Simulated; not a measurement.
The gradient vanishes at this geometry of H9NSi3 (drawn as N[SiH2][SiH2][SiH3]).

```xyz
13

N      1.2339    -1.7925     1.0195
Si    -0.2678    -1.6458     0.1805
Si    -1.1836     0.5240     0.1038
Si     0.2790     2.0302    -0.9322
H      2.0637    -1.3839     0.6188
H      1.2454    -1.6978     2.0229
H     -0.0506    -2.1012    -1.2199
H     -1.2442    -2.5495     0.8482
H     -2.4805     0.5284    -0.6353
H     -1.4521     1.0100     1.4899
H      0.5131     1.6303    -2.3471
H     -0.2507     3.4207    -0.9173
H      1.5941     2.0274    -0.2318
```
Charge 0, spin multiplicity 1.

Question: A frequency calculation with PBE0/def2-TZVP, restricted follows. What does it show?

Answer: Minimum. Vibrational wavenumbers (cm⁻¹): 44, 73, 94, 133, 173, 326, 372, 404, 418, 452, 500, 536 (the lowest ones). Another start of this set ends 0.72 kJ/mol lower at this level (same bonds; that end against this one: another conformation, H–N–Si–Si torsions 52/166° against 69/71°; C1).
